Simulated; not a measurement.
U17+, 75 electrons, occupied as [Xe] 4f14 5d7. Calculated with a radial shooting solver on a logarithmic mesh with Libxc functionals: scalar-relativistic Kohn-Sham, PBE, spin-polarised, spherical densities, finite nucleus; open shells are filled with parallel spins first (spin-orbit coupling, left out, can overturn this in heavy ions); Fermi nuclear charge, rms radius 5.8571 fm.

Normalised radial functions P(r) = r R(r), r in bohr:

| r | 5s down | 5p down | 5d down |
|---|---|---|---|
| 0.002403 | 0.2459 | 0.0224 | 0.0003 |
| 0.002731 | 0.2595 | 0.0274 | 0.0004 |
| 0.003129 | 0.2727 | 0.0338 | 0.0006 |
| 0.003585 | 0.2841 | 0.0417 | 0.0008 |
| 0.004107 | 0.2928 | 0.0514 | 0.0012 |
| 0.004668 | 0.2977 | 0.0623 | 0.0017 |
| 0.005348 | 0.2984 | 0.0763 | 0.0024 |
| 0.006127 | 0.2930 | 0.0930 | 0.0034 |
| 0.007019 | 0.2802 | 0.1129 | 0.0048 |
| 0.008042 | 0.2586 | 0.1362 | 0.0068 |
| 0.00914 | 0.2290 | 0.1615 | 0.0094 |
| 0.01047 | 0.1865 | 0.1921 | 0.0133 |
| 0.012 | 0.1319 | 0.2262 | 0.0186 |
| 0.01374 | 0.0650 | 0.2633 | 0.0260 |
| 0.01562 | -0.0083 | 0.2999 | 0.0354 |
| 0.0179 | -0.0951 | 0.3387 | 0.0487 |
| 0.0205 | -0.1869 | 0.3747 | 0.0664 |
| 0.02349 | -0.2775 | 0.4041 | 0.0896 |
| 0.02691 | -0.3584 | 0.4218 | 0.1194 |
| 0.03059 | -0.4164 | 0.4224 | 0.1544 |
| 0.03505 | -0.4472 | 0.4000 | 0.1997 |
| 0.04015 | -0.4348 | 0.3477 | 0.2533 |
| 0.046 | -0.3698 | 0.2610 | 0.3139 |
| 0.05228 | -0.2566 | 0.1468 | 0.3748 |
| 0.0599 | -0.0855 | -0.0051 | 0.4384 |
| 0.06862 | 0.1225 | -0.1773 | 0.4930 |
| 0.07862 | 0.3383 | -0.3498 | 0.5278 |
| 0.09007 | 0.5213 | -0.4944 | 0.5297 |
| 0.1024 | 0.6218 | -0.5753 | 0.4893 |
| 0.1173 | 0.6123 | -0.5726 | 0.3913 |
| 0.1344 | 0.4598 | -0.4576 | 0.2324 |
| 0.154 | 0.1724 | -0.2298 | 0.0193 |
| 0.175 | -0.1776 | 0.0624 | -0.2120 |
| 0.2005 | -0.5518 | 0.3995 | -0.4563 |
| 0.2297 | -0.8239 | 0.6848 | -0.6532 |
| 0.2631 | -0.8966 | 0.8333 | -0.7529 |
| 0.3015 | -0.7170 | 0.7817 | -0.7158 |
| 0.3426 | -0.3312 | 0.5344 | -0.5407 |
| 0.3925 | 0.2265 | 0.0979 | -0.2195 |
| 0.4497 | 0.8043 | -0.4281 | 0.1944 |
| 0.5152 | 1.2616 | -0.9252 | 0.6289 |
| 0.5856 | 1.4915 | -1.2668 | 0.9837 |
| 0.6709 | 1.4932 | -1.4281 | 1.2362 |
| 0.7686 | 1.2864 | -1.3713 | 1.3200 |
| 0.8806 | 0.9635 | -1.1454 | 1.2357 |
| 1.009 | 0.6273 | -0.8366 | 1.0242 |
| 1.147 | 0.3665 | -0.5494 | 0.7684 |
| 1.314 | 0.1777 | -0.3053 | 0.5007 |
| 1.505 | 0.0725 | -0.1447 | 0.2839 |
| 1.724 | 0.0243 | -0.0573 | 0.1375 |
| 1.96 | 0.0071 | -0.0199 | 0.0590 |
| 2.245 | 0.0015 | -0.0052 | 0.0198 |
| 2.572 | 0.0002 | -0.0010 | 0.0053 |

5s down: eigenvalue -616.47 eV, 4 radial nodes at r = 0.0154, 0.0635, 0.164, 0.372 bohr, <r> = 0.653 bohr, 90 % of the charge inside 0.917 bohr. 5p down: eigenvalue -508.89 eV, 3 radial nodes at r = 0.0596, 0.171, 0.403 bohr, <r> = 0.723 bohr, 90 % of the charge inside 1.02 bohr. 5d down: eigenvalue -392.76 eV, 2 radial nodes at r = 0.156, 0.423 bohr, <r> = 0.813 bohr, 90 % of the charge inside 1.16 bohr.

Cost: the calculation behind this took 0.29 s of wall time on one thread (processor not recorded).
